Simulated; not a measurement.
## Relaxing a trial structure of C3H8AlBO

The starting geometry of this gas-phase singlet was optimised with GFN2-xTB.

```xyz
14

C    -3.5461   -0.9000    1.6103
C     0.8740    1.4060    2.0292
C     0.5518    0.2474    1.4778
Al   -2.1726   -0.2784    0.2911
B    -1.9197    0.1945   -1.7016
O    -0.6432   -0.0242    0.9374
H    -1.4834   -0.5700   -2.4828
H    -1.9390    1.3057   -2.0888
H    -3.6322   -0.1987    2.4500
H    -4.5508   -1.0236    1.1963
H    -3.2683   -1.8631    2.0565
H     1.8484    1.5690    2.4493
H     0.1650    2.2147    2.0760
H     1.2608   -0.5748    1.4308
```

Predict what becomes of its bonds when it is optimised with r2SCAN-D4/def2-SVP.

A new bond forms, giving a structure given below by its coordinates. Distances that change by over a tenth: Al4–O6 (1.68 → 1.95 Å). Contacts that close: C2–B5 (4.82 → 1.73 Å).

The energy falls by 0.68 eV over 49 steps:

```tsv
step	E − E(last) (eV)
1	0.685
6	0.518
12	0.515
17	0.506
22	0.475
28	0.415
33	0.221
38	0.027
44	0.000
49	0.000
```

Final geometry (Å):

```xyz
14

C    -3.7398   -1.1100    1.4580
C     0.2712    1.2118    0.6597
C     0.2803    0.1295    1.6152
Al   -2.2116   -0.1445    0.7098
B    -0.8783    0.8312   -0.5695
O    -0.7746   -0.4512    1.9930
H    -0.4203   -0.0954   -1.2447
H    -1.1783    1.8029   -1.2357
H    -4.0252   -0.6965    2.4421
H    -4.6351   -1.0849    0.8163
H    -3.4824   -2.1708    1.6297
H     1.2893    1.4655    0.3253
H    -0.1783    2.1102    1.1210
H     1.2275   -0.2932    2.0114
```

No frequencies were run, so the end isn't proven a minimum. Run with an electronic-structure code, 82 s on 2 threads of Intel(R) Xeon(R) 6975P-C (Granite Rapids) (shared host).
